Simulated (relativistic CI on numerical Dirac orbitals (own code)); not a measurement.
Slater and spin-orbit integrals, Cn XLVI

These numbers are calculated, not measured: Dirac-Coulomb-Breit CI, separate exchange-only KLI orbitals for each configuration, model QED, unscaled Slater integrals (own radial code, finite nucleus).

Slater integrals F^k, G^k are unscaled and averaged over j, outside the closed core [Kr] 4d10; ζ comes from projecting the Hamiltonian with its Breit term on Σ l·s of the shell.

- 4f14.5s2.5p5: ζ(5p) = 1.4144e+06 cm⁻¹; <r>(5p) = 0.4695, <r^2>(5p) = 0.2478 (bohr units).
- 4f14.5s2.5p4.5d: F^2(5p,5p) = 218970, ζ(5p) = 1.4161e+06, F^2(5p,5d) = 208460, G^1(5p,5d) = 254570, G^3(5p,5d) = 163330, ζ(5d) = 139830 cm⁻¹; <r>(5p) = 0.4693, <r^2>(5p) = 0.2476, <r>(5d) = 0.505, <r^2>(5d) = 0.2874 (bohr units).
- 4f14.5s2.5p4.5f: F^2(5p,5p) = 218930, ζ(5p) = 1.4174e+06, F^2(5p,5f) = 202040, G^2(5p,5f) = 187010, G^4(5p,5f) = 131860, ζ(5f) = 27174 cm⁻¹; <r>(5p) = 0.4693, <r^2>(5p) = 0.2477, <r>(5f) = 0.5195, <r^2>(5f) = 0.3064 (bohr units).

Averages of the first 10 configurations, taken without configuration mixing, which lowers the lowest level and can move excited configurations by several eV; other configurations of the list can lie among them:

```json
{"Configuration": "4f14.5s2.5p5", "Parity": "odd", "States": "6", "Average energy above the lowest level (eV)": "88.3"}
{"Configuration": "4f14.5s2.5p4.5d", "Parity": "even", "States": "150", "Average energy above the lowest level (eV)": "372.5"}
{"Configuration": "4f14.5s.5p6", "Parity": "even", "States": "2", "Average energy above the lowest level (eV)": "387.7"}
{"Configuration": "4f14.5s2.5p4.5f", "Parity": "odd", "States": "210", "Average energy above the lowest level (eV)": "610.6"}
{"Configuration": "4f14.5s.5p5.5d", "Parity": "odd", "States": "120", "Average energy above the lowest level (eV)": "668.1"}
{"Configuration": "4f14.5s2.5p4.5g", "Parity": "even", "States": "270", "Average energy above the lowest level (eV)": "822.1"}
{"Configuration": "4f14.5s.5p5.5f", "Parity": "even", "States": "168", "Average energy above the lowest level (eV)": "906.7"}
{"Configuration": "4f14.5s2.5p3.5d.5f", "Parity": "even", "States": "2800", "Average energy above the lowest level (eV)": "895.7"}
{"Configuration": "4f14.5s.5p5.5g", "Parity": "odd", "States": "216", "Average energy above the lowest level (eV)": "1118.2"}
{"Configuration": "4f14.5s2.5p4.6s", "Parity": "even", "States": "30", "Average energy above the lowest level (eV)": "706.2"}
```

The run behind this needed 0.94 s (wall time) on one thread of Arm Neoverse V2. The host was shared, so the time is rough.
